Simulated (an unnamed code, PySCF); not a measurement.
In(Me)(OH)2(PH3) (CH8InO2P), SMILES P.[CH3][In]([OH])[OH] (of its parts, which are bonded in the computed structure), neutral, multiplicity 1. Atoms are numbered in the order given.

```xyz
13

In     0.1159     0.2769     0.4688
C      2.2136     0.7301     0.5950
H      2.7828    -0.1964     0.4338
H      2.4511     1.1308     1.5909
H      2.4925     1.4695    -0.1691
O     -0.6146    -1.5949     0.7922
H     -1.5395    -1.5297     1.0708
O     -1.4878     1.5037     0.5600
H     -1.2370     2.4370     0.5675
P     -0.3299    -0.9919    -2.0704
H      0.1970    -2.3059    -1.9945
H     -0.2086    -0.8327    -3.4862
H     -1.7024    -1.3463    -2.0550
```

Geometry: r2SCAN-D4/def2-SVP. The def2 effective core potentials stand for the cores of In; spin–orbit coupling is left out. Other conformers were not sampled.

Two levels are set side by side: PBE-D3(BJ)/def2-SVP (unnamed code) and r2SCAN-D4/def2-SVP (unnamed code). Each level has its own optimised geometry; the coordinates shown are those of the second. Frequencies come from the Hessian of PySCF at each geometry. Differences are taken from unrounded values.

```csv
quantity,r2SCAN-D4,PBE-D3(BJ),PBE-D3(BJ) minus r2SCAN-D4
mean bond length (Å),1.548,1.562,0.013
bond In1–C2 (Å),2.150,2.164,0.014
bond In1–O6 (Å),2.035,2.056,0.021
bond In1–O8 (Å),2.021,2.041,0.020
bond In1–P10 (Å),2.873,2.904,0.031
bond C2–H3 (Å),1.099,1.106,0.007
bond C2–H4 (Å),1.099,1.106,0.007
bond C2–H5 (Å),1.099,1.106,0.007
bond O6–H7 (Å),0.968,0.977,0.009
bond O8–H9 (Å),0.966,0.976,0.010
bond P10–H11 (Å),1.418,1.429,0.011
bond P10–H12 (Å),1.430,1.443,0.013
bond P10–H13 (Å),1.418,1.429,0.011
highest harmonic wavenumber (cm⁻¹),3843,3716,-127
mean harmonic wavenumber (cm⁻¹),1158,1129,-29
zero-point energy (kcal/mol),54.63,53.24,-1.39
```
